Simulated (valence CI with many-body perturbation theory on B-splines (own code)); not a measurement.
**Missing levels of Cn⁸⁰⁺**

Level of theory: relativistic CI+MBPT: four valence electrons over a frozen Dirac-Fock core [Ar] 3d10, radial functions for each j: 11 s, 11 p, 10 d, 8 f, 5 g, 2 h, with the one-electron correlation potential Σ1 (screened to all orders), the two-electron term Σ2, the three-electron term Σ3, Breit, model QED; selected single and double excitations, second order for the rest, scaled by the run's own slope (own B-spline code, finite nucleus).

No measured spectrum was set against this ion. As an estimate, large intervals hold to a few tenths of a per cent, small ones and those within an open d or f shell to about a per cent. Among the levels kept, up to 630 cm⁻¹ of a level comes from second order outside the variational space, and about a tenth of that is noise between levels of different J, which matters for small intervals. The start configuration was taken from a lighter ion of the sequence.

| Level | E (× 10³ cm⁻¹) |
| --- | --- |
| (4s^2 4p1/2^2) J=0 | 0.00 |
| (4s^2 4p1/2 4p3/2) J=1 | 7642.4 |
| (4s^2 4p1/2 4p3/2) J=2 | 7697.5 |
| (4s 4p1/2^2 4p3/2) J=2 | ? |
| (4s 4p1/2^2 4p3/2) J=1 | ? |
| (4s^2 4p1/2 4d3/2) J=2 | 10020 |
| (4s^2 4p1/2 4d3/2) J=1 | ? |
| (4s^2 4p1/2 4d5/2) J=2 | 11542 |
| (4s^2 4p1/2 4d5/2) J=3 | 11563 |
| (4s 4p1/2^2 4d3/2) J=1 | 11735 |
| (4s 4p1/2^2 4d3/2) J=2 | 11797 |
| (4s 4p1/2^2 4d5/2) J=3 | 13220 |
| (4s 4p1/2^2 4d5/2) J=2 | 13337 |
| (4s^2 4p1/2 4f5/2) J=3 | 14030 |
| (4s^2 4p1/2 4f5/2) J=2 | ? |
| (4s^2 4p1/2 4f7/2) J=3 | 14535 |
| (4s^2 4p1/2 4f7/2) J=4 | 14542 |
| (4s^2 4p3/2^2) J=2 | 15394 |
| (4s^2 4p3/2^2) J=0 | ? |
| (4s 4p1/2^2 4f5/2) J=2 | ? |

Levels are named by their leading jj configuration (3d3/2^4 stands for four electrons in 3d with j = 3/2), which in mixed levels can hold well under half, so a name can repeat and another be missing.

Question: The levels stand in rising order. What does the calculation give for the missing energies?

Answer: (4s 4p1/2^2 4p3/2) J=2 9339.1; (4s 4p1/2^2 4p3/2) J=1 9534.9; (4s^2 4p1/2 4d3/2) J=1 10305; (4s^2 4p1/2 4f5/2) J=2 14130; (4s^2 4p3/2^2) J=0 15522; (4s 4p1/2^2 4f5/2) J=2 15751.

Timing: the run behind this needed 2.4 min of wall time on one thread of Arm Neoverse V2. The host was shared, so the time is rough.
